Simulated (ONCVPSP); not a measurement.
copper: ONCV pseudisation with PBE, scalar-relativistic reference atom.

ONCVPSP 4.0.1 input, shortened (lines: element, Z, core and valence counts, functional; n l f; lmax; l rc ep ncon nbas qcut; lloc lpopt rc5 dvloc0; l nproj debl; icmod fcfact rcfact), PBE, scalar-relativistic:

```
  Cu 29.00    3    4        4      upf
    1    0    2.00
    2    0    2.00
    2    1    6.00
    3    0    2.00
    3    1    6.00
    3    2   10.00
    4    0    1.00
    2
    0    1.35    0.00    4    8   11.10
    1    1.05    0.00    4    7   14.90
    2    0.90    0.00    5   10   20.50
    4    4    0.70    0.00
    0    2    0.30
    1    2    1.60
    2    2    0.90
    0    0.00    0.00
```

In the p channel the program set the typed energies aside and used -2.651, 0.250 Ha.

All-electron outer shells of the reference configuration (PBE, scalar-relativistic, ld1.x):

```json
{"shell": "2p", "level (eV)": "-916.98", "outermost node (bohr)": "–", "outermost maximum (bohr)": "0.16"}
{"shell": "3s", "level (eV)": "-114.70", "outermost node (bohr)": "0.29", "outermost maximum (bohr)": "0.61"}
{"shell": "3p", "level (eV)": "-72.14", "outermost node (bohr)": "0.26", "outermost maximum (bohr)": "0.62"}
{"shell": "3d", "level (eV)": "-5.04", "outermost node (bohr)": "–", "outermost maximum (bohr)": "0.60"}
{"shell": "4s", "level (eV)": "-4.61", "outermost node (bohr)": "0.89", "outermost maximum (bohr)": "2.27"}
```

What the tests gave:

| Property | Result |
| --- | --- |
| Cutoffs needed | 144 Ha and 168 Ha (the cutoffs (Ha) at which the residual kinetic energy of the hardest occupied pseudo-wave falls to 1 and 0.1 mHa per electron) |
| Ghost test | no bound ghost flagged; no localised positive-energy state flagged |
| Configuration tests | 2 of 4 tests not solved or not reliable |

Generation and tests took about 3.7 s on one core of a shared server CPU.
